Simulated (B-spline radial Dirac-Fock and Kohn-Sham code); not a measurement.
**Atomic SCF run for Fm²⁺**

ΔSCF core binding energies without Breit or QED terms, calculated with a radial atomic solver.

Input (task.json):

```json
{"items": [{"Z": 100, "q": 2, "cfg": [[1, 0, 2], [2, 0, 2], [2, 1, 6], [3, 0, 2], [3, 1, 6], [3, 2, 10], [4, 0, 2], [4, 1, 6], [4, 2, 10], [4, 3, 14], [5, 0, 2], [5, 1, 6], [5, 2, 10], [5, 3, 12], [6, 0, 2], [6, 1, 6]], "A": 257, "rrms": 5.8852, "do": "settings", "holes": ["K", "L3", "M5"],
  "settings": [{"rel": "dirac", "method": "hf", "nuc": "fermi", "radius_factor": 1.0, "rmax": 45.0, "h": 0.3, "order": 8, "points": 10, "c_factor": 1.0, "maxit": 60, "damp": 0.5, "ndamp": 3, "tol": 1e-08}]}]}
```

Command: `python xray2_run.py task.json out`

Ground-state iterations:

```
iter   energy (Ha)        error
   1   -34857.86908893  5.03e+00
   2   -34861.78077807  3.01e-01
   3   -34862.97898434  1.22e-01
   4   -34863.03215960  4.83e-02
   5   -34863.03963804  1.35e-02
   6   -34863.04047402  1.62e-03
   7   -34863.04050439  3.26e-04
   8   -34863.04050663  3.51e-04
   9   -34863.04050863  7.31e-06
  10   -34863.04050863  2.73e-06
  11   -34863.04050863  4.46e-07
```

The ground state converged in 11 iterations, with total energy -34863.04051 Ha, virial ratio 1.77761 and highest orbital energy -25.87 eV. ΔSCF binding energies: K (1s) 142930.4 eV, L3 (2p3/2) 20963.3 eV, M5 (3d5/2) 4521.7 eV.
